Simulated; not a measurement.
Results of a calculation; reference values are marked as such.
Species: Se XIII. Configuration: [Ar] 3d4 (the NIST ground configuration).

Code: a radial shooting solver on a logarithmic mesh with Libxc functionals. Model: scalar-relativistic Kohn-Sham, PBE, spin-unpolarised, spherical densities, point nucleus.

Energy parts (Ry):
total: -4733.39053
kinetic: 4833.87224
electron-nucleus: -10853.93871
Hartree: 1439.83893
exchange-correlation: -153.16299

Orbitals (lengths in bohr, moments of r in powers of bohr; <r^-3> diverges for s and p1/2):
[
 {"orbital": "1s", "occ.": "2", "eigenvalue (Ry)": "-944.6275", "<r>": "0.04409", "<r^-3>": "-"},
 {"orbital": "2s", "occ.": "2", "eigenvalue (Ry)": "-143.8517", "<r>": "0.1955", "<r^-3>": "-"},
 {"orbital": "2p", "occ.": "6", "eigenvalue (Ry)": "-129.6603", "<r>": "0.1707", "<r^-3>": "1230"},
 {"orbital": "3s", "occ.": "2", "eigenvalue (Ry)": "-38.22742", "<r>": "0.5357", "<r^-3>": "-"},
 {"orbital": "3p", "occ.": "6", "eigenvalue (Ry)": "-33.68943", "<r>": "0.5358", "<r^-3>": "212.9"},
 {"orbital": "3d", "occ.": "4", "eigenvalue (Ry)": "-26.45509", "<r>": "0.5100", "<r^-3>": "28.22"}
]

The highest occupied level is 3d at -359.94 eV. The density falls to 0.001 e/bohr^3 at r = 1.56 bohr. Summed over all electrons, <r^2> = 4.189 bohr^2, which gives a Langevin (diamagnetic) susceptibility term of -3.32 x 10^-6 cm^3/mol.

Cost: the run behind this took 0.08 s of wall time on one thread (processor not recorded).
